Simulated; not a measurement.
Reactions of `C[SiH](N)[SiH](N)F`.

Isolated molecules relaxed with PBE0-D4/def2-TZVP; ΔE leaves out vibrations. CCSD(T)/CBS is the MP2 limit (def2-TZVPP, def2-QZVPP) plus CCSD(T) − MP2 in def2-TZVPP, frozen cores. This one scheme is used for every species. Functionals use def2-TZVPP. For Ge outer-core shells are correlated without core-valence functions, which leaves a few kJ/mol of doubt a bond. Scalar relativity is left out up to krypton. One conformer a species, not always the lowest.

| reaction | PBE-D4 (kJ/mol) | ωB97X-V (kJ/mol) | CCSD(T)/CBS(def2) (kJ/mol) |
| --- | --- | --- | --- |
| `C[Si@H](N)[Si@@H](N)F` + `[NH2][GeH2][OH]` → `[NH2][GeH2][O][SiH](N)F` + `C[SiH2]N` | -131 | -155 | -159 |
| `C[Si@H](N)[Si@@H](N)F` + `CO[SiH2]N` → `CO[Si@@H](N)[Si@H](N)F` + `C[SiH2]N` | 2 | 2 | 3 |
| `C[Si@H](N)[Si@@H](N)F` + `N[SiH](S)Cl` → `N[Si@H](F)S[Si@@H](N)Cl` + `C[SiH2]N` | -68 | -78 | -82 |
| `C[Si@H](N)[Si@@H](N)F` + H₂S → `N[SiH](F)S` + `C[SiH2]N` | -67 | -77 | -80 |
| `C[Si@H](N)[Si@@H](N)F` + CH₃NH₂ → `CN[SiH](C)N` + `N[SiH2]F` | -60 | -78 | -83 |
| `C[Si@H](N)[Si@@H](N)F` + CH₃SH → `CS[SiH](N)F` + `C[SiH2]N` | -67 | -76 | -81 |

Largest T1 diagnostic: 0.012, for `CO[Si@@H](N)[Si@H](N)F`.

Wall times of runs on species here: PBE0-D4/def2-TZVP vibrational analysis (9 runs), 2.9 s to 3.7 min each. They ran on 2 to 4 threads of various Arm Neoverse and Intel Xeon processors (where recorded), plus one NVIDIA H100 GPU for one of the runs. Some shared hosts and GPUs; development build.
